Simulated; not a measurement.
All-electron atom: Fr58+ in [Ar] 3d10 4s1 (the NIST ground configuration). Calculated with a radial shooting solver on a logarithmic mesh with Libxc functionals: Dirac Kohn-Sham, PBE, spin-unpolarised, spherical densities, finite nucleus; Fermi nuclear charge, rms radius 5.6951 fm.

Unscreened Slater integrals over Kohn-Sham orbitals (hartree). Large and small components are both included. Empty in this configuration: 4p1/2.

F0(4s1/2,4s1/2): 2.9049
F0(4s1/2,3d5/2): 3.6209
G2(4s1/2,3d5/2): 0.35679
F0(4s1/2,3d3/2): 3.6447
G2(4s1/2,3d3/2): 0.35079
F0(4s1/2,3p3/2): 3.5463
G1(4s1/2,3p3/2): 0.37501
F0(4s1/2,4p1/2): 2.9322
G1(4s1/2,4p1/2): 1.9296
F0(3d5/2,3d5/2): 6.2203
F2(3d5/2,3d5/2): 3.2030
F4(3d5/2,3d5/2): 2.0688
F0(3d5/2,3d3/2): 6.3221
F2(3d5/2,3d3/2): 3.2335
G2(3d5/2,3d3/2): 3.1474
G4(3d5/2,3d3/2): 2.0315
F0(3d5/2,3p3/2): 5.7707
F2(3d5/2,3p3/2): 2.7552
G1(3d5/2,3p3/2): 2.9038
G3(3d5/2,3p3/2): 1.9472
F0(3d5/2,4p1/2): 3.6942
G3(3d5/2,4p1/2): 0.37684
F0(3d3/2,3d3/2): 6.4314
F2(3d3/2,3d3/2): 3.2727
F0(3d3/2,3p3/2): 5.8505
F2(3d3/2,3p3/2): 2.7422
G1(3d3/2,3p3/2): 2.8266
G3(3d3/2,3p3/2): 1.8947
F0(3d3/2,4p1/2): 3.7209
G1(3d3/2,4p1/2): 0.36991
F0(3p3/2,3p3/2): 5.5121
F2(3p3/2,3p3/2): 2.7366
F0(3p3/2,4p1/2): 3.6157
G2(3p3/2,4p1/2): 0.39210
F0(4p1/2,4p1/2): 2.9638

Time and hardware: the run behind this needed 0.12 s (wall time) on one thread (processor not recorded).
